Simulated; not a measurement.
The numbers below are computed, except where a source is named.
Species: Es VI. Configuration: [Rn] 5f8. Level of theory: scalar-relativistic Kohn-Sham, SCAN, spin-polarised, spherical densities, finite nucleus; open shells are filled with parallel spins first (spin-orbit coupling, left out, can overturn this in heavy ions); meta-GGA in the generalised Kohn-Sham scheme; Fermi nuclear charge, rms radius 5.85 fm (estimated from 0.836 A^(1/3) + 0.57 fm) (a radial shooting solver on a logarithmic mesh with Libxc functionals).

X-ray form factor f0, the Fourier transform of the density (f0(0) = 94):

sin(theta)/lambda (1/angstrom)  f0 (electrons)
0.05                                    93.238
0.1                                     91.057
0.15                                    87.739
0.2                                     83.668
0.25                                    79.239
0.3                                     74.778
0.4                                     66.566
0.5                                     59.732
0.6                                     54.120
0.8                                     45.348
1                                       38.737
1.25                                    32.436
1.5                                     27.418
2                                       19.895

Run time: the calculation behind this took 0.34 s (wall time) on one thread (processor not recorded).
